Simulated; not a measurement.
Species: the neptunium ion Np58+. Configuration: [Ar] 3d10 4s2 4p5 (the NIST ground configuration). All-electron calculation, Dirac Kohn-Sham, LDA (Slater exchange, Perdew-Wang correlation), spin-unpolarised, spherical densities, finite nucleus; open shells fill j = l - 1/2 first; Fermi nuclear charge, rms radius 5.7436 fm. Program: a radial shooting solver on a logarithmic mesh with Libxc functionals.

Spin-orbit splittings of the eigenvalues, e(l+1/2) - e(l-1/2), with zeta = 2 splitting/(2l+1) and mean radii in bohr:

| shell | occ. | splitting (eV) | zeta (eV) | <r> j=l-1/2 | <r> j=l+1/2 |
|---|---|---|---|---|---|
| 2p | 6 | 4044 | 2696 | 0.04490 | 0.05522 |
| 3p | 6 | 968.5 | 645.6 | 0.1338 | 0.1513 |
| 3d | 10 | 198.4 | 79.35 | 0.1300 | 0.1352 |
| 4p | 5 | ? | ? | 0.2797 | 0.3048 |

Estimate the 4p splitting.

Answer. 330.3 eV (zeta = 220.2 eV).

Time and hardware: the run behind this took 0.11 s on one thread (processor not recorded).
